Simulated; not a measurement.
All-electron atom: Pu V in [Rn] 5f4.

Calculated with a radial shooting solver on a logarithmic mesh with Libxc functionals: Dirac Kohn-Sham, BP86, spin-unpolarised, spherical densities, point nucleus; open shells are shared between the two j in proportion to 2j + 1.

Energy parts (hartree):
| part | energy |
|---|---|
| total | -29692.1865 |
| kinetic | 36902.6014 |
| electron-nucleus | -76991.4708 |
| Hartree | 10896.6323 |
| exchange-correlation | -499.9493 |

Orbitals (lengths in bohr, moments of r in powers of bohr; r(90%) holds 90 % of the orbital's charge):
| orbital | occ. | eigenvalue (hartree) | r(90%) | small-component weight |
|---|---|---|---|---|
| 1s1/2 | 2 | -4489.263 | 0.0245 | 1.34e-01 |
| 2s1/2 | 2 | -846.5004 | 0.0866 | 3.18e-02 |
| 2p1/2 | 2 | -816.6160 | 0.0749 | 3.19e-02 |
| 2p3/2 | 4 | -659.8309 | 0.0888 | 2.67e-02 |
| 3s1/2 | 2 | -216.3299 | 0.210 | 1.09e-02 |
| 3p1/2 | 2 | -202.7927 | 0.202 | 1.09e-02 |
| 3p3/2 | 4 | -166.4599 | 0.228 | 9.36e-03 |
| 3d3/2 | 4 | -145.3034 | 0.204 | 9.26e-03 |
| 3d5/2 | 6 | -138.0291 | 0.211 | 8.88e-03 |
| 4s1/2 | 2 | -56.97688 | 0.442 | 4.00e-03 |
| 4p1/2 | 2 | -50.84801 | 0.445 | 3.90e-03 |
| 4p3/2 | 4 | -41.27177 | 0.497 | 3.31e-03 |
| 4d3/2 | 4 | -31.59908 | 0.503 | 3.10e-03 |
| 4d5/2 | 6 | -29.85182 | 0.518 | 2.96e-03 |
| 4f5/2 | 6 | -17.13154 | 0.523 | 2.62e-03 |
| 4f7/2 | 8 | -16.66759 | 0.530 | 2.56e-03 |
| 5s1/2 | 2 | -13.96943 | 0.902 | 1.32e-03 |
| 5p1/2 | 2 | -11.55236 | 0.943 | 1.22e-03 |
| 5p3/2 | 4 | -9.21874 | 1.05 | 1.01e-03 |
| 5d3/2 | 4 | -5.68803 | 1.20 | 8.17e-04 |
| 5d5/2 | 6 | -5.33851 | 1.24 | 7.72e-04 |
| 6s1/2 | 2 | -3.28362 | 1.95 | 3.37e-04 |
| 6p1/2 | 2 | -2.55208 | 2.17 | 2.77e-04 |
| 6p3/2 | 4 | -2.13156 | 2.44 | 2.19e-04 |
| 5f5/2 | 1.71429 | -1.60230 | 1.91 | 3.95e-04 |
| 5f7/2 | 2.28571 | -1.55672 | 1.95 | 3.80e-04 |
| 6d3/2 | 0 | -1.25598 | 3.20 | 1.31e-04 |
| 6d5/2 | 0 | -1.21284 | 3.29 | 1.24e-04 |
| 7s1/2 | 0 | -1.14315 | 4.12 | 8.82e-05 |

The highest occupied level is 5f7/2 at -42.361 eV. For comparison, the ionisation energy in NIST's Atomic Spectra Database is 49 eV (theoretical). In exact Kohn-Sham theory the highest level is minus the ionisation energy, but local and semilocal functionals leave it too shallow, through self-interaction and a potential that decays too fast; potentials with the right tail come closer. Summed over all electrons, <r^2> = 46.85 bohr^2, which gives a Langevin (diamagnetic) susceptibility term of -37.1 x 10^-6 cm^3/mol. The density falls to 0.001 e/bohr^3 at r = 3.36 bohr.

Beside tabulated values, note that spin-unpolarised runs miss the spin-polarisation part of the exchange energy of open shells.

Run time: the calculation behind this needed 0.38 s of wall time on one thread (processor not recorded).
